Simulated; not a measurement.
All-electron atom: the dubnium anion Db- in [Rn] 5f14 6d4 7s2.

Calculated with a radial shooting solver on a logarithmic mesh with Libxc functionals: scalar-relativistic Kohn-Sham, LDA (Slater exchange, VWN5 correlation), spin-polarised, spherical densities, finite nucleus; open shells are filled with parallel spins first (spin-orbit coupling, left out, can overturn this in heavy ions); Fermi nuclear charge, rms radius 5.96 fm (estimated from 0.836 A^(1/3) + 0.57 fm); hard spherical wall at 8 bohr.

Energy parts (hartree):
| part | energy |
|---|---|
| total | -39429.6414 |
| kinetic | 49606.1130 |
| electron-nucleus | -102832.0056 |
| Hartree | 14381.4985 |
| exchange-correlation | -585.2474 |

Orbitals (lengths in bohr, moments of r in powers of bohr):
orbital  occ.  eigenvalue (hartree)   <1/r>      <r>
1s down     1             -5935.197   159.5  0.01106
1s up       1             -5935.197   159.5  0.01106
2s up       1             -1171.165   37.70  0.04638
2s down     1             -1171.163   37.70  0.04638
2p up       3             -918.3563   28.72  0.04521
2p down     3             -918.3547   28.72  0.04521
3s up       1             -307.5984   13.65   0.1203
3s down     1             -307.5978   13.65   0.1203
3p up       3             -239.4077   11.19   0.1279
3p down     3             -239.4070   11.19   0.1279
3d up       5             -192.0340   10.19   0.1173
3d down     5             -192.0328   10.19   0.1173
4s up       1             -84.09140   5.988   0.2574
4s down     1             -84.08998   5.988   0.2574
4p up       3             -61.95006   5.036   0.2837
4p down     3             -61.94866   5.036   0.2837
4d up       5             -43.90800   4.530   0.2929
4d down     5             -43.90638   4.530   0.2929
4f up       7             -26.25059   4.186   0.2806
4f down     7             -26.24913   4.186   0.2806
5s up       1             -19.94783   2.809   0.5151
5s down     1             -19.94480   2.809   0.5151
5p up       3             -12.70560   2.349   0.5892
5p down     3             -12.70285   2.349   0.5892
5d up       5              -6.35782   1.984   0.6747
5d down     5              -6.35462   1.985   0.6745
6s up       1              -2.79922   1.206    1.112
6s down     1              -2.77882   1.211    1.108
6p up       3              -1.08686  0.9130    1.423
6p down     3              -1.04674  0.9212    1.412
5f up       7              -0.57210   1.461   0.9039
5f down     7              -0.56073   1.468   0.8976
7s up       1              -0.01910  0.3848    3.243
7s down     1               0.03351  0.3686    3.378
6d up       4               0.12359  0.4797    2.742
7p up       0               0.16401  0.2689    4.386
6d down     0               0.17871  0.4593    2.911
7p down     0               0.19582  0.2571    4.522
7d up       0               0.36430  0.2945    4.789
7d down     0               0.39005  0.3122    4.688
6f up       0               0.41060  0.2073    5.184
6f down     0               0.43202  0.2022    5.272

The highest occupied level is 6d up at 3.363 eV. Summed over all electrons, <r^2> = 102.4 bohr^2, which gives a Langevin (diamagnetic) susceptibility term of -81.1 x 10^-6 cm^3/mol. Spin moment in Bohr magnetons: 4. The pressure on the wall is 0.769 GPa. The spin density at the nucleus is 0.60 e/bohr^3 (1s -0.22, 2s -2.23, 3s 0.77, 4s 0.73, 5s 0.56, 6s -58.28, 7s 59.27). The density falls to 0.001 e/bohr^3 at r = 5.34 bohr. The electron density at the nucleus is 2.126e+07 e/bohr^3 (large components only).

Time and hardware: the calculation behind this took 0.28 s of wall time on one thread (processor not recorded).
